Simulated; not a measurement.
**One reagent, a row of partners**

Four-centre ligand exchange: CH₄ meets different compounds of Si. Each row is one chosen step, not always the lowest open to these reactants.

Gas-phase electronic energies, without zero-point energy, by CCSD(T) at an estimated basis limit (MP2 extrapolated from triple and quadruple zeta, plus CCSD(T) − MP2 in triple zeta); the program, def2-TZVPP and QZVPP, frozen cores, on PBE0-D4/def2-TZVP structures. Extrapolation: Hartree–Fock as exp(−7.88 √X), correlation as X^−2.97. All energies, in kJ/mol, count from the separated reactants, without counterpoise correction; the start and end structures are the complexes reached by relaxing down from the saddle, and deeper ones may exist. Brackets give SMILES, or, where every atom is bracketed, only which atoms are joined. Steps whose reference was doubtful or whose search ended elsewhere are left out.

| reactants | products | broken | formed | start structure | saddle | end structure | saddle by PBE0-D4/TZ |
| --- | --- | --- | --- | --- | --- | --- | --- |
| SiH₂F₂ ([F][SiH2][F]) + CH₄ | CH₄F₂Si ([CH3][SiH]([F])[F]) + H₂ | C–H, H–Si | C–Si, H–H | -2.9 | 306.7 | 8.2 | 277.8 |
| SiH₄O ([OH][SiH3]) + CH₄ | CH₆OSi ([CH3][SiH2][OH]) + H₂ | C–H, H–Si | C–Si, H–H | -4.2 | 301.2 | 15.0 | 275.3 |
| SiNH₅ ([NH2][SiH3]) + CH₄ | CH₇NSi ([CH3][SiH2][NH2]) + H₂ | C–H, H–Si | C–Si, H–H | -3.7 | ? | 20.6 | 272.1 |
| CH₆Si ([CH3][SiH3]) + CH₄ | C₂H₈Si (C[SiH2]C) + H₂ | C–H, H–Si | C–Si, H–H | -4.5 | 328.1 | 23.5 | 303.9 |
| Si₂H₆ ([SiH3][SiH3]) + CH₄ | CH₈Si₂ ([CH3][SiH2][SiH3]) + H₂ | C–H, H–Si | C–Si, H–H | -4.3 | 332.1 | 26.8 | 307.4 |

(1) Fit a straight line of the saddle against the PBE0-D4 saddle to the 4 complete rows, and use it to predict the missing value.

(2) How do the PBE0-D4 saddles lie against the coupled-cluster estimate?

The T1 diagnostic stays at or below 0.013.

For scale, one of the runs: CCSD(T)/def2-TZVPP, 255 basis functions, launched by `dft run in.yaml --threads 4 --pin off --events-out ev --progress --plain --max-ram 9574MiB`. Time: 90 s of wall clock on 4 CPU threads of an Arm Neoverse V1; the host was shared. Peak host memory: 5.3 GiB.

Answers

(1) Means: x̄ = 291.1, ȳ = 317.0. Σ(x − x̄)(y − ȳ) = 774.8 and Σ(x − x̄)² = 856.1, so the slope is 0.905 (correlation 1.00). For x = 272.1: y = 317.0 + 0.905 × (272.1 − (291.1)) = 299.8 kJ/mol. The calculation gives 301.1 kJ/mol, so the line misses by 1.3 kJ/mol (this x lies outside the fitted range).

Above its own start structure that saddle lies 304.8 kJ/mol.

(2) All lower, by 24.2 to 29.0 kJ/mol.
